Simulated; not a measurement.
The radium ion Ra71+, configuration [Ne] 3s2 3p5.

All-electron calculation, scalar-relativistic Kohn-Sham, PBE, spin-unpolarised, spherical densities, point nucleus. Program: a radial shooting solver on a logarithmic mesh with Libxc functionals.

Energy parts (eV):
| part | energy |
|---|---|
| total | -513465.05 |
| kinetic | 616460.32 |
| electron-nucleus | -1170849.28 |
| Hartree | 46770.56 |
| exchange-correlation | -5846.65 |

Orbitals (lengths in bohr, moments of r in powers of bohr; <r^-3> diverges for s and p1/2):
| orbital | occ. | eigenvalue (eV) | <r^2> | <r^-3> |
|---|---|---|---|---|
| 1s | 2 | -110352.0 | 0.0002956 | - |
| 2s | 2 | -25079.21 | 0.004365 | - |
| 2p | 6 | -22079.73 | 0.003800 | 40180 |
| 3s | 2 | -9915.140 | 0.02511 | - |
| 3p | 5 | -9049.061 | 0.02561 | 11270 |

The highest occupied level is 3p at -9049.1 eV. The density falls to 0.001 e/bohr^3 at r = 0.48 bohr.

Timing: the run behind this took 0.07 s of wall time on one thread (processor not recorded).
